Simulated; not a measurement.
A geometry optimisation was started from the structure below. H10Si5 (intended: SMILES [SiH2]1[SiH2][SiH2][SiH2][SiH2]1), flat 2D drawing taken as the geometry.

```xyz
15

Si     1.8990     0.0000     0.0000
Si     0.5868     1.8060     0.0000
Si    -1.5363     1.1162     0.0000
Si    -1.5363    -1.1162     0.0000
Si     0.5868    -1.8060     0.0000
H      2.9915     0.9837     0.0000
H      2.9915    -0.9837     0.0000
H     -0.0111     3.1490     0.0000
H      1.8599     2.5411     0.0000
H     -2.9983     0.9625     0.0000
H     -1.8420     2.5542     0.0000
H     -1.8419    -2.5541     0.0000
H     -2.9984    -0.9625     0.0000
H      1.8599    -2.5411     0.0000
H     -0.0111    -3.1490     0.0000
```
Charge 0, spin multiplicity 1.

Task: Describe the outcome of relaxing it with PBE0/def2-TZVP, restricted as run.

Result: After 27 energy evaluations the energy has fallen by 716.4 kJ/mol and it ends as a complex of H4Si2 + H4Si2 + H2Si (closest contact H10···H13 2.7 Å). Against the intended bonding: No longer counted as bonds: Si1–Si2 (2.23 → 4.45 Å), Si1–Si5 (2.23 → 4.44 Å), Si3–Si4 (2.23 → 5.68 Å). The end point (C2v): saddle of order 4, 148i, 146i, 77i, 50i cm⁻¹ (smaller imaginary values count as noise). The lowest imaginary mode moves mainly H10, H8, H13, H9, H15.
Pushed off the saddle, the structure relaxes by a further 641.7 kJ/mol and now it rearranges, SMILES [SiH3][SiH]1[SiH2][SiH2][SiH2]1. No longer counted as bonds: Si5–H14 (1.48 → 3.18 Å). Newly counted as bonds: Si1–Si5 (4.44 → 2.34 Å), Si1–H14 (3.51 → 1.49 Å), Si2–Si5 (8.09 → 2.36 Å), Si3–Si4 (5.68 → 2.35 Å). The end point (Cs): minimum.

Final geometry:
```xyz
15

Si     2.5399    -1.1860     0.6365
Si    -0.0228     1.7833    -0.4534
Si    -2.2554     1.0544    -0.5614
Si    -1.5191    -0.9224     0.4765
Si     0.5995    -0.4910    -0.4641
H      3.7508    -0.6447    -0.0378
H      2.5100    -0.6891     2.0380
H      0.2602     2.3660     0.8892
H      0.5127     2.6952    -1.5004
H     -2.5947     0.7540    -1.9817
H     -3.3488     1.8661     0.0403
H     -2.2015    -2.2127     0.1864
H     -1.4521    -0.7298     1.9532
H      2.6300    -2.6712     0.6568
H      0.5912    -0.9720    -1.8781
```

Another start of this set ends 36.23 kJ/mol lower at this level (the intended structure, SMILES [SiH2]1[SiH2][SiH2][SiH2][SiH2]1; C2). Bonds are judged by distance (1.2 times the sum of covalent radii, 1.32 for bridging hydrogen, 1.5 where pieces are held stiffly; atoms across a flat four-ring of two O, N, S or halogen bridges, and doubly bridged s-block atoms, are not joined).

The first relaxation and Hessian took around 26 core-minutes (rough).
